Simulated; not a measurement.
Neutral tennessine, 117 electrons, occupied as [Rn] 5f14 6d10 7s2 7p5 (a chosen configuration; the ground configuration is not known). Method: scalar-relativistic Kohn-Sham, PBE, spin-polarised, spherical densities, point nucleus; open shells are filled with parallel spins first (spin-orbit coupling, left out, can overturn this in heavy ions); computed with a radial shooting solver on a logarithmic mesh with Libxc functionals. Some entries of the table are withheld. Estimate them.

| orbital | occ. | eigenvalue (Ry) | <1/r> (bohr^-1) |
|---|---|---|---|
| 1s up | 1 | -16189.04 | 222.6 |
| 1s down | 1 | -16189.04 | 222.6 |
| 2s up | 1 | -3378.522 | 52.08 |
| 2s down | 1 | -3378.522 | 52.08 |
| 2p up | 3 | -2411.181 | 33.36 |
| 2p down | 3 | -2411.181 | 33.36 |
| 3s up | 1 | -915.0180 | 18.04 |
| 3s down | 1 | -915.0175 | 18.04 |
| 3p up | 3 | -659.4599 | 13.09 |
| 3p down | 3 | -659.4594 | 13.09 |
| 3d up | 5 | -526.0827 | 11.66 |
| 3d down | 5 | -526.0823 | 11.66 |
| 4s up | 1 | -268.1728 | 7.781 |
| 4s down | 1 | -268.1722 | 7.781 |
| 4p up | 3 | -186.0315 | 5.984 |
| 4p down | 3 | -186.0309 | 5.984 |
| 4d up | 5 | -135.4069 | 5.321 |
| 4d down | 5 | -135.4063 | 5.321 |
| 4f up | 7 | -90.21766 | 4.943 |
| 4f down | 7 | -90.21704 | 4.943 |
| 5s up | 1 | -73.52726 | 3.683 |
| 5s down | 1 | -73.52607 | 3.683 |
| 5p up | 3 | -45.98082 | 2.890 |
| 5p down | 3 | -45.97976 | 2.890 |
| 5d up | 5 | -27.20616 | 2.476 |
| 5d down | 5 | -27.20484 | 2.476 |
| 6s up | 1 | -15.44184 | 1.719 |
| 6s down | 1 | -15.43883 | 1.719 |
| 5f up | 7 | -10.27647 | 2.066 |
| 5f down | 7 | -10.27469 | 2.066 |
| 6p up | 3 | -7.56089 | (1) |
| 6p down | 3 | -7.55828 | (2) |
| 6d up | 5 | -2.28601 | 0.9596 |
| 6d down | 5 | -2.27764 | 0.9619 |
| 7s up | 1 | -1.86836 | 0.7014 |
| 7s down | 1 | -1.84234 | 0.7050 |
| 7p up | 3 | -0.46940 | 0.4421 |
| 7p down | 2 | -0.42964 | 0.4403 |

Answer. 
(1) 6p up <1/r> (bohr^-1): 1.297
(2) 6p down <1/r> (bohr^-1): 1.297

The run behind this took 0.4 s of wall time on one thread (processor not recorded).
